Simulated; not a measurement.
The numbers below are computed, except where a source is named.
Problem. All-electron atom: neutral thorium in [Rn] 6d2 7p2 (not the ground configuration). Level of theory: Dirac Kohn-Sham, BLYP, spin-unpolarised, spherical densities, finite nucleus; open shells fill j = l - 1/2 first; Fermi nuclear charge, rms radius 5.7848 fm (a radial shooting solver on a logarithmic mesh with Libxc functionals).

Spin-orbit splittings of the eigenvalues, e(l+1/2) - e(l-1/2), with zeta = 2 splitting/(2l+1) and mean radii in bohr:

shell  occ.  splitting (eV)  zeta (eV)  <r> j=l-1/2  <r> j=l+1/2
2p        6            3433       2289      0.04745      0.05741
3p        6           786.3      524.2       0.1430       0.1610
3d       10           161.4      64.56       0.1390       0.1443
4p        6           202.7      135.1       0.3303       0.3664
4d       10           37.49      15.00       0.3643       0.3753
4f       14           9.557      2.731       0.3677       0.3732
5p        6               ?          ?       0.7286       0.8078
5d       10           6.839      2.736       0.9138       0.9423
6p        6           7.874      5.249        1.718        1.941
6d        2          0.5604     0.2242        2.954        3.106
7p        2          0.6825     0.4550        5.102        5.909

Estimate the 5p splitting.

Solution. 46.49 eV (zeta = 30.99 eV).

The run behind this took 0.26 s (wall time) on one thread (processor not recorded).
